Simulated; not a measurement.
Results of a calculation; reference values are marked as such.
Task: Spin polarisation of the 6p3 shell in neutral bismuth. Start: [Hg] 6p(up 1.5, down 1.5); electrons of 6p are moved from spin down to spin up, other shells keep equal spins. Code: a radial shooting solver on a logarithmic mesh with Libxc functionals. Model: non-relativistic Kohn-Sham, LDA (Slater exchange, Perdew-Wang correlation), spin-polarised, spherical densities, point nucleus. Estimate the energy gained and the exchange splitting at a moment of 3 Bohr magnetons.

Result: At moment 3 the spin-polarisation energy is -1.056 eV and the 6p exchange splitting 1.430 eV, that is 0.477 eV per Bohr magneton; E = -I m^2/4 would give I = 0.469 eV.

Timing: of two timed runs behind this, the shorter took 0.24 s of wall time and the longer 0.27 s, on one thread (processor not recorded).
